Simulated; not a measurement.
`BN(B)CC=C` + `[SiH3][SiH2]N[SiH2]Cl` → `BN([SiH2][SiH3])[SiH2]Cl` + `BNCC=C`  (ligand exchange at a B–N bond)

Computed with an electronic-structure code on PBE0-D4/def2-TZVP structures; ΔE is electronic, products minus reactants. CCSD(T)/CBS adds triple-zeta CCSD(T) − MP2 to the extrapolated MP2 energy (def2 sets, frozen cores). Functionals use def2-TZVPP. B3LYP here is the variant with VWN-RPA as its local correlation; programs differ in this. Each species was taken in one conformer, which may not be the lowest.

```tsv
level	ΔE (kJ/mol)
r2SCAN-D4	-24.5
PBE0-D4	-25.5
ωB97M-V	-23.6
r2SCAN	-24.6
PBE0	-26.3
B3LYP	-27.5
CCSD/def2-TZVPP	-24.0
MP2/CBS(def2)	-22.0
```

(1) What does CCSD(T)/CBS give? (Estimate.)

Largest T1 diagnostic among the species: 0.012.

Answers

(1) Computed: -23.8 kJ/mol. The listed levels differ from it by -0.7, -1.7, 0.2, -0.8, -2.5, -3.7, -0.2, 1.8 kJ/mol.

In def2-TZVPP, CCSD(T) changes the Hartree–Fock value by −5.0 kJ/mol (the triples alone add −1.1 kJ/mol) and MP2 changes it by −3.2 kJ/mol. From PBE to PBE0 (25 % exact exchange), in def2-TZVPP and without D4, ΔE moves by +3.9 kJ/mol.

CCSD(T)/CBS has its own doubt, a few kJ/mol and more with outer-core shells, so smaller differences from it don't rank the levels.

Wall times of runs on species here: CCSD(T)/def2-TZVPP single point (4 runs), 21 s to 12 min each. They ran on 2 to 4 threads of AMD EPYC 7R13 or Arm Neoverse V1 (where recorded), plus one NVIDIA H100 GPU for one of the runs. Some shared hosts and GPUs; development build.
